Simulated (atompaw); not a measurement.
**Ho: PAW (atompaw) pseudisation with PBEsol, scalar-relativistic reference atom.**

* Element: holmium (Ho)
* Generator: atompaw 4.2.0.5
* Type: PAW
* Functional: PBEsol
* Relativity: scalar-relativistic
* Frozen core: [Kr] 4d10 5s2
* Valence charge: 19
* Reference configuration: 4f11 5p6 5d0 6s2 6p0
* Partial waves: 6s (bound): rc 3.04 bohr; 6s channel at 3 Ry: rc 3.04 bohr; 5p (bound): rc 2.44 bohr; 6p (bound, empty): rc 3.04 bohr; 5d (bound, empty): rc 3.04 bohr; 5d channel at 0.5 Ry: rc 3.04 bohr; 4f (bound): rc 0.66 bohr; 4f channel at 0.15 Ry: rc 0.66 bohr
* Local potential: bessel scheme, radius 2.60 bohr
* Core correction: smooth core density matched at 2.80 bohr
* Augmentation charge: besselshape compensation charge, radius 3.04 bohr; PAW radius 3.04 bohr; waves and projectors: custom rrkj gramschmidtortho

Calculated quality:

```
Cutoffs needed                                           : over 300 Ry and over 300 Ry (the cutoffs (Ry, on a coarse ladder) from which the occupation-weighted sum of valence levels, in a spherical-Bessel basis at the reference potential, stays within 10 and 1 mRy of its value at 400 Ry)
Ghost test                                               : no extra level below or beside the all-electron valence levels (s, p, d, f tested) (spherical-Bessel basis up to 400 Ry, 20 bohr box)
Lowest eigenvalue of the overlap operator                : 0.59 (p channel)
Overlap eigenvalues printed by atompaw (projector basis) : 0.019, 0.248, 0.812, 1.49, 3.24, 6.57, 17.4, 261
Share of each valence orbital outside the PAW sphere     : 6s 74 %, 5p 1 %, 6p 94 %, 5d 51 %, 4f 1 %
```

Generation and tests took about 79 s on one core of a shared server CPU.
